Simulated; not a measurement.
H3BSi, SMILES `B[SiH]` (charge 0, multiplicity 3).

Cartesian coordinates (Å):
SMILES: [SiH]B
```xyz
5

B     -0.7484    -0.0607    -0.0008
Si     1.1150    -0.5877     0.0018
H     -1.6228    -0.8706    -0.0002
H     -0.9807     1.1141    -0.0030
H      2.2369     0.4049     0.0023
```
Charge 0, spin multiplicity 3.

Task: Give the CASSCF energy (for this triplet, the same as the ROHF energy) and the corrected energy for frozen-core SC-NEVPT2@CASSCF(2e,2o)/cc-pVTZ // PBE0-D3(BJ)/def2-TZVP run with an electronic-structure code.

Result: 
| Property | Value |
|---|---|
| CASSCF energy | -315.2859 Ha |
| corrected energy | -315.4747 Ha |
